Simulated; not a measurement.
Reactions of GeH2OS (`[OH][Ge][SH]`).

Calculated with an electronic-structure code (gas phase, PBE0-D4/def2-TZVP geometries, no zero-point term in ΔE). CBS: MP2 limit from def2 TZ/QZ plus the TZ coupled-cluster correction, frozen cores. This one scheme is used for every species, atoms too. DFT in def2-TZVPP. No spin–orbit coupling; open shells (•) take unrestricted orbitals. Spin–orbit coupling would lower the free atoms: a little for O, S; clearly for Ge. Bonds to Br, Ge are less sure, by a few kJ/mol each and by 10 to 20 or more in all where they break to atoms, as the def2 sets lack core-valence functions. Scalar relativity is left out up to krypton. One conformer a species, not always the lowest.

```tsv
reaction	MP2/CBS(def2) (kJ/mol)	B2PLYP (kJ/mol)	CCSD/CBS(def2) (kJ/mol)	CCSD(T)/CBS(def2) (kJ/mol)
`[OH][Ge][SH]` + CH₃OH → `C[O][Ge][OH]` + H₂S	2	0	2	2
`[OH][Ge][SH]` + H–F → `[F][Ge][SH]` + H₂O	-22	-29	-26	-25
`[OH][Ge][SH]` + H₂S → `[SH][Ge][SH]` + H₂O	-22	-10	-16	-18
`[OH][Ge][SH]` → Ge• + 2 H• + O• + S•	1634	1562	1559	1598
`[OH][Ge][SH]` + CH₃SH → `C[S][Ge][SH]` + H₂O	-28	-11	-18	-22
`[OH][Ge][SH]` + HCl → `[OH][Ge][Cl]` + H₂S	-34	-38	-36	-34
`[OH][Ge][SH]` + NH₃ → `[NH2][Ge][OH]` + H₂S	38	37	35	37
`[OH][Ge][SH]` + HBr → `[SH][Ge][Br]` + H₂O	-51	-43	-48	-48
`[OH][Ge][SH]` + H₂ → `[OH][GeH]` + H₂S	111	97	93	99
`[OH][Ge][SH]` + H–F → `[OH][Ge][F]` + H₂S	-22	-37	-30	-26
```

Largest T1 diagnostic: 0.016, for `[OH][GeH]`.

Wall times of runs on species here (2 to 8 atoms): PBE0-D4/def2-TZVPP single point (19 runs), 0.05 to 5 s each; PBE0-D4/def2-TZVP vibrational analysis (16 runs), 0.15 s to 3.1 min each. They ran on 2 to 4 threads of various AMD EPYC, Arm Neoverse and Intel Xeon processors (where recorded). Some hosts were shared, so the times are rough. The program was a development build.
